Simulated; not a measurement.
The numbers below are computed, except where a source is named.
Es XCII, 8 electrons, occupied as [He] 2s2 2p4 (the NIST ground configuration). Level of theory: scalar-relativistic Kohn-Sham, PBE, spin-polarised, spherical densities, finite nucleus; open shells are filled with parallel spins first (spin-orbit coupling, left out, can overturn this in heavy ions); Fermi nuclear charge, rms radius 5.85 fm (estimated from 0.836 A^(1/3) + 0.57 fm) (a radial shooting solver on a logarithmic mesh with Libxc functionals).

Normalised radial functions P(r) = r R(r), r in bohr:

r          1s down   2p up
0.000509    2.4091  0.0186
0.0005603   2.5655  0.0216
0.0006118   2.7161  0.0249
0.0006734   2.8886  0.0289
0.0007354   3.0543  0.0332
0.0008095   3.2435  0.0386
0.0008839   3.4247  0.0444
0.000973    3.6307  0.0516
0.001071    3.8455  0.0600
0.00117     4.0498  0.0688
0.001287    4.2805  0.0800
0.001406    4.4986  0.0918
0.001547    4.7432  0.1067
0.00169     4.9727  0.1224
0.00186     5.2279  0.1421
0.002048    5.4868  0.1649
0.002236    5.7259  0.1889
0.002461    5.9867  0.2191
0.002688    6.2240  0.2508
0.002958    6.4782  0.2904
0.00323     6.7044  0.3320
0.003556    6.9406  0.3838
0.003914    7.1619  0.4432
0.004274    7.3480  0.5052
0.004705    7.5285  0.5820
0.005138    7.6690  0.6617
0.005656    7.7904  0.7598
0.006176    7.8679  0.8610
0.006798    7.9107  0.9846
0.007483    7.9050  1.1231
0.008171    7.8530  1.2640
0.008995    7.7416  1.4334
0.009822    7.5866  1.6037
0.01081     7.3580  1.8057
0.01181     7.0936  2.0054
0.013       6.7465  2.2380
0.01431     6.3416  2.4842
0.01562     5.9245  2.7192
0.0172      5.4268  2.9820
0.01878     4.9398  3.2245
0.02067     4.3865  3.4845
0.02257     3.8703  3.7123
0.02484     3.3110  3.9408
0.02735     2.7700  4.1386
0.02986     2.3020  4.2838
0.03287     1.8334  4.3929
0.0359      1.4501  4.4393
0.03951     1.0885  4.4233
0.04315     0.8113  4.3426
0.0475      0.5672  4.1797
0.05228     0.3800  3.9404
0.05709     0.2527  3.6589
0.06284     0.1541  3.2948
0.06862     0.0933  2.9217
0.07554     0.0508  2.4897
0.08249     0.0274  2.0888
0.0908      0.0131  1.6659
0.09995     0.0057  1.2769
0.1091      0.0025  0.9630
0.1201      0.0009  0.6761
0.1312      0.0003  0.4668
0.1444      0.0001  0.2948
0.1577      0.0000  0.1830
0.1736      0.0000  0.1018

1s down: eigenvalue -150112 eV, 0 radial nodes, <r> = 0.0122 bohr, 90 % of the charge inside 0.0227 bohr. 2p up: eigenvalue -31903 eV, 0 radial nodes, <r> = 0.0474 bohr, 90 % of the charge inside 0.0774 bohr.

Timing: the run behind this needed 5.5 s of wall time on one thread of Arm Neoverse N1. The host was shared with other jobs.
